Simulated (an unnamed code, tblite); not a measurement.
Cost and result up the ladder for H2Te2 (Te₂H₂) (4 atoms). The state is a singlet with charge 0. Geometry: r2SCAN-D4/def2-TZVP.

| atom | x (Å) | y (Å) | z (Å) |
| --- | --- | --- | --- |
| Te1 | 0.713 | -1.256 | -0.294 |
| Te2 | -1.289 | 0.300 | 0.649 |
| H3 | 0.875 | -0.458 | -1.746 |
| H4 | -0.298 | 1.414 | 1.391 |

The unnamed code on 4 threads of Intel Xeon on a shared host. Times are rough, summed over both states, and most runs start from the orbitals of an earlier one. PBE0-D4/def2-TZVP serves as the yardstick here, not as an exact answer. The other state is a triplet.

In the def2 sets Te takes a core potential; there is no spin–orbit coupling. The xTB rows come from tblite. HOMO above LUMO, or a gap near zero within one spin, warns that the state may not be the lowest or that an electron is smeared out.

xTB has no spin-polarisation term.

```
                          level  functions  wall time
                       GFN2-xTB         20          -
                       GFN1-xTB         22          -
               PBE-D4/def2-TZVP        112        7 s
            r2SCAN-D4/def2-TZVP        112       11 s
PBE0-D4/def2-TZVP (with forces)        112       15 s
```

Problem. Estimate what each level gives for the vertical triplet (eV).

Solution. 
```csv
level,vertical triplet (eV),difference from PBE0-D4/def2-TZVP (eV),remarks
GFN2-xTB,3.72,1.03,–
GFN1-xTB,3.25,0.56,–
PBE-D4/def2-TZVP,2.54,-0.14,gap within one spin near zero (triplet)
r2SCAN-D4/def2-TZVP,2.60,-0.09,–
PBE0-D4/def2-TZVP (with forces),2.69,0.00,–
```
